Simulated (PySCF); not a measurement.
**Relativistic effects on the NMR shieldings of SMILES BB[AsH2], AsB$_{2}$H$_{5}$**

Atoms are numbered as in `[BH2:1][BH:2][AsH2:3]`. Each H is labelled by its parent atom.

Method: GIAO shieldings at PBE0/pcJ-1 (dyall-v2z on As), no solvent, finite nuclei, structure from PBE0-D3(BJ)/def2-SVP; PySCF 2.14.0.

Equivalent atoms are averaged.

Isotropic shieldings, Schrödinger Hamiltonian:
```
 atoms  σ (ppm)
   As3     1774
    B1     -1.8
    B2    -20.1
 H(B1)    21.89
 H(B2)    19.95
H(As3)    27.92
```

Q: Give the shieldings of the two-component calculation and the changes.

A: 
```json
{"atoms": "As3", "place against the nearest atom past Zn": "itself", "scalar change": "0", "spin change": "+211", "σ, full (ppm)": "1985"}
{"atoms": "B1", "place against the nearest atom past Zn": "2 bonds away", "scalar change": "+0.4", "spin change": "-0.1", "σ, full (ppm)": "-1.6"}
{"atoms": "B2", "place against the nearest atom past Zn": "bonded", "scalar change": "-1.1", "spin change": "+2.7", "σ, full (ppm)": "-18.5"}
{"atoms": "H(B1)", "place against the nearest atom past Zn": "3 bonds away", "scalar change": "+0.02", "spin change": "+0.15", "σ, full (ppm)": "22.06"}
{"atoms": "H(B2)", "place against the nearest atom past Zn": "2 bonds away", "scalar change": "-0.05", "spin change": "-0.24", "σ, full (ppm)": "19.66"}
{"atoms": "H(As3)", "place against the nearest atom past Zn": "bonded", "scalar change": "-0.10", "spin change": "+0.77", "σ, full (ppm)": "28.59"}
```

Scalar change: spin-free X2C less non-relativistic. Spin change: spin–orbit X2C less spin-free X2C; at a heavy nucleus it also holds the spin-dependent field terms, which shield all compounds of the element alike (a few ppm at F already). Among H and C the largest spin change is at H(As3) (bonded): shielded by 0.77 ppm, so its chemical shift falls against a spin-free estimate.

Q: How much does spin–orbit coupling lower the total energy, and what happens to the HOMO–LUMO gap?

A: With screened-nuclear spin–orbit coupling the energy falls by 1.4 eV, nearly all of it in the cores of the heavy atoms; the gap stays at 5.50 eV.

Time and hardware: 3 timed runs behind this (PBE0/pcJ-1 As:dyall-v2z NMR shielding; inputs of 8 atoms) took 16 to 51 s of wall time each, on one thread of Arm Neoverse V2. The hosts were shared with other jobs.
